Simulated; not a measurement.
Program: an electronic-structure code.

Input:

```yaml
crystal:
  lattice:
    - [0.0, 5.43, 5.43]
    - [5.43, 0.0, 5.43]
    - [5.43, 5.43, 0.0]
  atoms:
    - { symbol: Si, position: [0.0, 0.0, 0.0] }
    - { symbol: Si, position: [0.125, 0.125, 0.125] }
    - { symbol: Si, position: [0.0, 0.0, 0.5] }
    - { symbol: Si, position: [0.125, 0.125, 0.625] }
    - { symbol: Si, position: [0.0, 0.5, 0.0] }
    - { symbol: Si, position: [0.125, 0.625, 0.125] }
    - { symbol: Si, position: [0.0, 0.5, 0.5] }
    - { symbol: Si, position: [0.125, 0.625, 0.625] }
    - { symbol: Si, position: [0.5, 0.0, 0.0] }
    - { symbol: Si, position: [0.625, 0.125, 0.125] }
    - { symbol: Si, position: [0.5, 0.0, 0.5] }
    - { symbol: Si, position: [0.625, 0.125, 0.625] }
    - { symbol: Si, position: [0.5, 0.5, 0.0] }
    - { symbol: Si, position: [0.625, 0.625, 0.125] }
    - { symbol: Si, position: [0.5, 0.5, 0.5] }
    - { symbol: Si, position: [0.625, 0.625, 0.625] }
    - { symbol: Li, position: [0.2579138, 0.2604329, 0.7440914] }
magnetization:
  spin_polarized: true
basis:
  ecutwfc: 420.0
kpoints:
  mp_grid: { grid: [2, 2, 2] }
hamiltonian:
  xc: pbesol
scf:
  occupations: { method: gaussian, width: 0.05 }
  lower_state_search: "off"
  max_iter: 67
neb:
  images: 3
  f_tol: 0.05
  max_iterations: 8
  order_check: false
  final_atoms:
    - { symbol: Li, position: [0.3651907002, 0.3833585549, 0.374788687] }
    - { symbol: Si, position: [0.625, 0.625, 0.625] }
    - { symbol: Si, position: [0.5, 0.5, 0.5] }
    - { symbol: Si, position: [0.625, 0.625, 0.125] }
    - { symbol: Si, position: [0.5, 0.5, 0.0] }
    - { symbol: Si, position: [0.625, 0.125, 0.625] }
    - { symbol: Si, position: [0.5, 0.0, 0.5] }
    - { symbol: Si, position: [0.625, 0.125, 0.125] }
    - { symbol: Si, position: [0.5, 0.0, 0.0] }
    - { symbol: Si, position: [0.125, 0.625, 0.625] }
    - { symbol: Si, position: [0.0, 0.5, 0.5] }
    - { symbol: Si, position: [0.125, 0.625, 0.125] }
    - { symbol: Si, position: [0.0, 0.5, 0.0] }
    - { symbol: Si, position: [0.125, 0.125, 0.625] }
    - { symbol: Si, position: [0.0, 0.0, 0.5] }
    - { symbol: Si, position: [0.125, 0.125, 0.125] }
    - { symbol: Si, position: [0.0, 0.0, 0.0] }
```

Launched with:

```bash
$ dft run input.yaml --threads 2 --pin off --max-ram 5120MiB --backend cpu --events-out ev --progress --plain --runs-dir out
```

Task: What happens when this is run?

Result: The program refused the input.

```
Error: 2 input errors — fix all and re-run
  1. invalid value for `neb.final_atoms`: atom 0 is Li but atom 0 of crystal.atoms is Si — the final endpoint must list the same atoms in the same order
  2. invalid value for `neb.final_atoms`: atom 16 is Si but atom 16 of crystal.atoms is Li — the final endpoint must list the same atoms in the same order
```

Cost: the PBEsol path search behind this (17 atoms in its input) lasted 0.02 s of wall time on 2 threads of Intel Xeon Platinum 8488C (Sapphire Rapids). The host was shared, and the program was a development build.
